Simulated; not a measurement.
Calculated with an electronic-structure code (gas phase, PBE0-D4/def2-TZVP geometries, no zero-point term in ΔE). CCSD(T)/CBS adds triple-zeta CCSD(T) − MP2 to the extrapolated MP2 energy (def2 sets, frozen cores). This one scheme is used for every species. DFT in def2-TZVPP. For Ge outer-core shells are correlated without core-valence functions, which leaves a few kJ/mol of doubt a bond. Scalar relativity is left out up to krypton. One conformer a species, not always the lowest.

`C[CH2][AlH][CH3]` + GeH₄ → `[CH3][AlH][CH2][GeH3]` + CH₄  (formal exchange of groups at a C–C bond)

```csv
species,r2SCAN energy (Eh)
`C[CH2][AlH][CH3]`,-362.10598
GeH₄,-2079.37462
`[CH3][AlH][CH2][GeH3]`,-2401.00377
CH₄,-40.50087
```

Question: Work out ΔE.

Answer: ΔE = (-2401.00377) + (-40.50087) − (-362.10598) − (-2079.37462) = -0.02404 Eh = -63.1 kJ/mol. CCSD(T)/CBS gives -66.1 kJ/mol.

Largest T1 diagnostic among the species: 0.012.

In def2-TZVPP, CCSD(T) changes the Hartree–Fock value by −8.4 kJ/mol (the triples alone add −1.6 kJ/mol) and MP2 changes it by −13.4 kJ/mol.

Wall times of runs on species here (5 to 13 atoms): PBE0-D4/def2-TZVPP single point (4 runs), 0.25 to 4.4 s each; CCSD(T)/def2-TZVPP single point (4 runs), 0.55 s to 4.6 min each. They ran on 2 to 4 threads of Arm Neoverse V1 or Intel Xeon at 2.8 GHz (where recorded). Some hosts were shared, and the program was a development build.
